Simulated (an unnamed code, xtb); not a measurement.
One start relaxed at several levels (xtb for GFN2-xTB, else the unnamed code in def2-TZVP; the unnamed code runs restricted): C3H10Ge (intended: SMILES C[CH](C)[GeH3]), torsions set: H5-C1-C2-Ge4 = 180 deg, Ge4-C2-C3-H9 = -60 deg, C1-C2-Ge4-H12 = 0 deg.

```xyz
14

C     -1.3546    -0.6348     0.3000
C     -0.0344     0.1148     0.4739
C      1.1434    -0.8562     0.5410
Ge     0.2191     1.3661    -1.0055
H     -1.5031    -1.3475     1.1391
H     -1.3615    -1.1984    -0.6577
H     -2.2016     0.0838     0.3003
H     -0.0738     0.6991     1.4184
H      1.2206    -1.4300    -0.4070
H      2.0946    -0.3067     0.7085
H      0.9936    -1.5771     1.3725
H     -0.9886     1.2714    -1.9722
H      1.5216     1.0077    -1.7650
H      0.3245     2.8079    -0.4464
```
Charge 0, spin multiplicity 1.

Bonds are judged by distance (1.2 times the sum of covalent radii, 1.32 for bridging hydrogen, 1.5 where pieces are held stiffly; atoms across a flat four-ring of two O, N, S or halogen bridges, and doubly bridged s-block atoms, are not joined).

```
level     first stationary point  lowering from it (kcal/mol)  final structure  point group  C–C bonds (Å)  C–Ge bonds (Å)   C–H bonds (Å)  lowest mode (cm⁻¹)  rough cost (core-s, shared machine)
--------  ----------------------  ---------------------------  ---------------  -----------  -------------  --------------  --------------  ------------------  -----------------------------------
GFN2-xTB                 minimum                          0.0       same bonds           Cs          1.524           1.990  1.089 to 1.095                 106                                    -
PBE                      minimum                          0.0       same bonds           Cs          1.532           1.989  1.100 to 1.103                 109                                  400
PBE0                     minimum                          0.0       same bonds           Cs          1.523           1.971  1.093 to 1.096                 112                                  800
```

The multiplicity was held at 1; other spin states were not compared, and one may lie lower.
